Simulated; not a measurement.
Th, configuration [Rn] 6d2 7s2. Method: non-relativistic Kohn-Sham, PBE, spin-polarised, spherical densities, point nucleus; open shells are filled with parallel spins first (spin-orbit coupling, left out, can overturn this in heavy ions); relativity is left out, which matters for an element this heavy; computed with a radial shooting solver on a logarithmic mesh with Libxc functionals.

Radial electron density D(r) = 4 pi r^2 rho(r):

```
   r/bohr * D(r) (the largest magnitude, 167, reaches the edge; | marks zero)
   0.0024 |       *
 0.002839 |          *
 0.003332 |            *
  0.00391 |                *
 0.004625 |                   *
 0.005428 |                       *
  0.00637 |                           *
 0.007475 |                               *
 0.008842 |                                  *
  0.01038 |                                     *
  0.01218 |                                     *
  0.01429 |                                     *
   0.0169 |                                    *
  0.01984 |                                   *
  0.02328 |                                   *
  0.02732 |                                     *
  0.03232 |                                          *
  0.03792 |                                               *
   0.0445 |                                                    *
  0.05264 |                                                      *
  0.06178 |                                                    *
   0.0725 |                                                *
  0.08508 |                                              *
   0.1006 |                                                *
   0.1181 |                                                   *
   0.1386 |                                                    *
   0.1626 |                                              *
   0.1924 |                                     *
   0.2258 |                                 *
   0.2649 |                                   *
   0.3134 |                                      *
   0.3678 |                                  *
   0.4316 |                        *
   0.5065 |               *
   0.5992 |           *
   0.7031 |           *
   0.8251 |         *
   0.9683 |       *
    1.145 |    *
    1.344 |  *
    1.577 |  *
    1.851 | *
     2.19 | *
     2.57 |*
    3.016 |*
    3.567 *
    4.186 *
    4.912 *
    5.765 *
    6.819 *
    8.003 *
    9.391 *
    11.02 *
    13.04 *
```

D(r) has 4 maxima, at r = 0.0126, 0.0518, 0.130, 0.313 bohr, and minima at 0.0215, 0.0864, 0.228 bohr, inside which lie 1.91, 11.47, 30.67 electrons.

Run time: the run behind this took 0.27 s of wall time on one thread (processor not recorded).
